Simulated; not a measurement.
Gas-phase electronic energies from the program, PBE0-D4/def2-TZVP geometries. CCSD(T)/CBS adds triple-zeta CCSD(T) − MP2 to the extrapolated MP2 energy (def2 sets, frozen cores). This one scheme is used for every species. DFT in def2-TZVPP. B3LYP here is the variant with VWN-RPA as its local correlation; programs differ in this. One conformer a species, not always the lowest.

Consider the ligand exchange at the Al–C bond: `C[CH2][AlH][CH3]` + `C[SiH2]O` → `[CH3][AlH][O][SiH2]C` + ethane.

`C[CH2][AlH][CH3]`:

```xyz
13

C    -0.491   -1.554   -0.745
C    -1.269   -0.282   -0.416
Al   -0.264    1.184    0.414
C     1.645    1.053    0.818
H     0.331   -1.358   -1.439
H    -0.044   -1.998    0.150
H    -1.122   -2.322   -1.203
H    -1.745    0.118   -1.322
H    -2.116   -0.513    0.245
H    -1.039    2.533    0.771
H     2.086    0.098    0.525
H     1.823    1.191    1.890
H     2.204    1.850    0.314
```

`C[SiH2]O`:

Cartesian coordinates in Å:
```
C -0.343 -1.106 0.191
Si 0.407 0.486 -0.421
O -0.396 1.820 0.129
H 0.190 -1.962 -0.233
H -1.393 -1.180 -0.101
H -0.284 -1.183 1.279
H 0.320 0.570 -1.900
H 1.840 0.535 -0.008
H -0.341 2.019 1.064
```

`[CH3][AlH][O][SiH2]C`:

Z-matrix (Å, degrees):
```
C
Al 1 1.944
H 1 1.096 2 110.3
H 1 1.093 2 112.2 3 -119.3
H 1 1.094 2 111.9 3 118.6
O 2 1.686 1 119.6 3 93.4
H 2 1.582 1 123.8 3 -85.8
Si 6 1.626 2 165.5 1 -1.6
C 8 1.865 6 111.6 2 7.4
H 8 1.490 6 109.1 2 128.5
H 8 1.491 6 109.1 2 -113.6
H 9 1.093 8 111.1 6 60.5
H 9 1.094 8 110.4 6 -179.8
H 9 1.093 8 111.1 6 -60.0
```

`CC`:

Z-matrix (Å, degrees):
```
C
C 1 1.519
H 1 1.093 2 111.4
H 1 1.093 2 111.4 3 120.0
H 1 1.093 2 111.4 3 -120.0
H 2 1.093 1 111.4 3 180.0
H 2 1.093 1 111.4 3 -60.0
H 2 1.093 1 111.4 3 60.0
```

Is it downhill or uphill in electronic energy at CCSD(T)/CBS, and by how much? (Best estimate.)

Computed: Downhill: ΔE = -185.0 kJ/mol.

What do these levels give: PBE-D4, r2SCAN-D4, PBE, PBE0, B3LYP, HF/CBS(def2)? (Estimate.)

Computed: PBE-D4 -171.9, r2SCAN-D4 -185.7, PBE -171.5, PBE0 -176.5, B3LYP -188.7, HF/CBS(def2) -206.1 kJ/mol.

Largest T1 diagnostic among the species: 0.011.

From PBE to PBE0 (25 % exact exchange), in def2-TZVPP and without D4, ΔE moves by −5.0 kJ/mol. In def2-TZVPP, CCSD(T) changes the Hartree–Fock value by +18.1 kJ/mol (the triples alone add +2.6 kJ/mol) and MP2 changes it by +16.3 kJ/mol.

Wall times of runs on species here (8 to 14 atoms): PBE-D4/def2-TZVPP single point (4 runs), 0.75 to 4.2 s each; PBE0-D4/def2-TZVPP single point (4 runs), 0.65 to 2.6 s each; r2SCAN-D4/def2-TZVPP single point (4 runs), 1.1 to 7.5 s each; PBE0-D4/def2-TZVP relaxation (4 runs), 2.7 to 31 s each; CCSD(T)/def2-TZVPP single point (4 runs), 6 s to 3 min each; PBE0-D4/def2-TZVP vibrational analysis (3 runs), 20 s to 2.1 min each. They ran on 2 to 4 threads of AMD EPYC 9R45 or Intel Xeon at 2.8 GHz (where recorded). Some hosts were shared, and the program was a development build.
